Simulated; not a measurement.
The numbers below are computed, except where a source is named.
All-electron atom: the neon ion Ne6+ in [He] 2s2 (the NIST ground configuration). Level of theory: non-relativistic Kohn-Sham, exchange-only r2SCAN, spin-polarised, spherical densities, point nucleus; meta-GGA in the generalised Kohn-Sham scheme (a radial shooting solver on a logarithmic mesh with Libxc functionals).

Unscreened Slater integrals over Kohn-Sham orbitals (cm^-1). They are taken over the spin-up orbitals.

| integral | value |
|---|---|
| F0(2s,2s) | 278510 |
| F0(2s,1s) | 389140 |
| G0(2s,1s) | 35273 |
| F0(1s,1s) | 1316700 |

Time and hardware: the calculation behind this took 0.04 s (wall time) on one thread (processor not recorded).
